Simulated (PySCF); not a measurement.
Zero-point energy (kcal/mol) of eight halogen compounds: PBE-D3(BJ) beside PBE0-D3(BJ), computed with PySCF for isolated molecules in the bases named; differences from unrounded values. The eight are the first of their class met in an unordered collection, after screening for sound electronic states; none was chosen by its value. Each level has its own optimised geometry.

```
molecule                                                                basis  PBE0-D3(BJ)
-------------------------------------------------------------------  --------  -----------
2-chloroprop-1-ene (C3H5Cl), SMILES ClC(=C)C                         def2-SVP        44.54
C₅H₇F, SMILES FC(/C=C/C)=C                                           def2-SVP        66.54
(3R,4R)-3,4-difluorocyclobutene (C4H4F2), SMILES F[C@@H]1C=C[C@H]1F  def2-SVP        45.42
C5H4F2O, SMILES [C@@H]1(F)C(F)=COC1=C                                def2-SVP        51.88
C₅H₆F₂, SMILES C1C[C@H](C=1)C(F)F                                    def2-SVP        63.46
C4H4F2, SMILES FC(F)=C=CC                                            def2-SVP        43.92
C6H5F, SMILES C(C#C)(=C)/C=C\F                                       def2-SVP        55.27
C5H3Cl, SMILES C(=C=CCl)C#C                                          def2-SVP        35.89
```

Task: Estimate the PBE-D3(BJ) values and say how PBE-D3(BJ) differs from PBE0-D3(BJ) over the set. (The exact figures need the calculation; the answer reports its results.)

Result: 
| molecule | PBE-D3(BJ) | difference |
|---|---|---|
| 2-chloroprop-1-ene (C3H5Cl), SMILES ClC(=C)C | 43.05 | -1.50 |
| C₅H₇F, SMILES FC(/C=C/C)=C | 64.27 | -2.27 |
| (3R,4R)-3,4-difluorocyclobutene (C4H4F2), SMILES F[C@@H]1C=C[C@H]1F | 43.59 | -1.83 |
| C5H4F2O, SMILES [C@@H]1(F)C(F)=COC1=C | 49.74 | -2.13 |
| C₅H₆F₂, SMILES C1C[C@H](C=1)C(F)F | 61.05 | -2.40 |
| C4H4F2, SMILES FC(F)=C=CC | 42.25 | -1.67 |
| C6H5F, SMILES C(C#C)(=C)/C=C\F | 53.24 | -2.03 |
| C5H3Cl, SMILES C(=C=CCl)C#C | 34.47 | -1.42 |
PBE-D3(BJ) lies below PBE0-D3(BJ) in 8 and above it in 0 of the eight; the mean signed difference is -1.91 and the largest -2.40 kcal/mol.
